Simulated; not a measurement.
Energy profile

The step: CH₄BFS ([CH3][B]([F])[SH]) → CH₃BS ([CH3][B][S]) + HF; bonds formed: F2–H4; bonds broken: B1–F2, S3–H4 (atoms numbered as in the saddle structure below).

B1  (0.306, -0.278, -0.338)
F2  (-1.052, -0.127, -1.360)
S3  (1.329, -1.158, -1.354)
H4  (-0.347, -0.674, -1.921)
C5  (0.004, 0.425, 0.993)
H6  (-0.219, 1.483, 0.831)
H7  (-0.872, -0.019, 1.475)
H8  (0.853, 0.348, 1.674)
(Å)

Electronic energies by CCSD(T) at an estimated basis limit (MP2 extrapolated from triple and quadruple zeta, plus CCSD(T) − MP2 in triple zeta), on PBE0-D4/def2-TZVP structures; CH₄BFS, singlet; no counterpoise correction. Computed with an electronic-structure code (basis: def2-TZVPP and def2-QZVPP); correlated methods freeze the cores. Extrapolation: Hartree–Fock as exp(−7.88 √X), correlation as X^−2.97.

(1) Give the profile in kcal/mol, counted from the start structure. (To be estimated.)

T1 diagnostic: at most 0.016. The end structure is not quite a true minimum (one mode of 34i cm⁻¹).

## Answers

(1) By the calculation:
```tsv
point	kcal/mol
start structure	0.00
saddle	52.46
end structure	35.57
separated: CH₃BS (linked as [CH3][B][S]; B1, S3, C5, H6, H7, H8; singlet) + HF (F2, H4; singlet)	39.89
```

For scale, one of the runs: CCSD(T)/def2-TZVPP, 191 basis functions, launched by `dft run in.yaml --threads 2 --pin off --events-out ev --progress --plain --max-ram 4352MiB`. The run took 58 s on 2 CPU threads of an Arm Neoverse V2 (shared host), with 2.1 GiB of host memory at its peak.
